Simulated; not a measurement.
Ideal-gas functions of BrH3InNO (`[NH2][In]([OH])[Br]`) at 298.15 K and 1 bar, from a frequency run at PBE0-D4/def2-TZVP.

Molar mass 227.75 g/mol, point group C1 (symmetry number 1), electronic degeneracy 1, moments of inertia 106.044, 397.85, 503.207 u Å². Harmonic wavenumbers (cm⁻¹, unscaled): 88, 111, 127, 247, 263, 313, 452, 605, 639, 803, 845, 1552, 3561, 3666, 3887.

Use S(trans) = R[1.5 ln M + 2.5 ln T − 1.1517]; rotational temperatures θ = 24.2544 K / I; S(rot) = R[ln(√π/σ · √(T³/θAθBθC)) + 1.5]; for each mode x = 1.438777 ν̃/T, S = R[x/(eˣ − 1) − ln(1 − e⁻ˣ)] and H = RT x/(eˣ − 1); 1 cm⁻¹ = 0.0119627 kJ/mol; R = 8.31446 J/(mol·K).

Task: By hand: the entropy, in J/(mol·K).

Result: Translation 176.6. Rotation: θ = 0.2287, 0.061, 0.0482 K, giving 118.7. Vibration, mode by mode: 15.50, 13.60, 12.51, 7.33, 6.87, 5.63, 3.30, 1.85, 1.62, 0.86, 0.73, 0.04, 0.00, 0.00, 0.00, in all 69.8. Electronic 0.0. Sum 365.1 J/(mol·K).

Task: By hand: H − E and G − E in kJ/mol, counted from the electronic energy.

Result: Zero-point energy ½ × 17159 × 0.0119627 = 102.6; thermal vibration 11.1; translation, rotation and pV give 4 RT = 9.9. H − E = 123.6 kJ/mol, and G − E = 123.6 − 298.15 × 365.1/1000 = 14.7 kJ/mol.

Vibration gives 19 % of the entropy, 41.6 J/(mol·K) of it from the modes under 150 cm⁻¹: soft modes count most, and the harmonic formula is weakest for them. The sum counts one conformer and one mirror image; others add a mixing term.

Wall times of runs on this molecule (7 atoms): PBE0-D4/def2-TZVP relaxation, 25 s; PBE0-D4/def2-TZVP vibrational analysis, 65 s. They ran on one NVIDIA H100 GPU, with 2 threads of AMD EPYC 7R13. The hosts and some GPUs were shared with other jobs. The program was a development build.
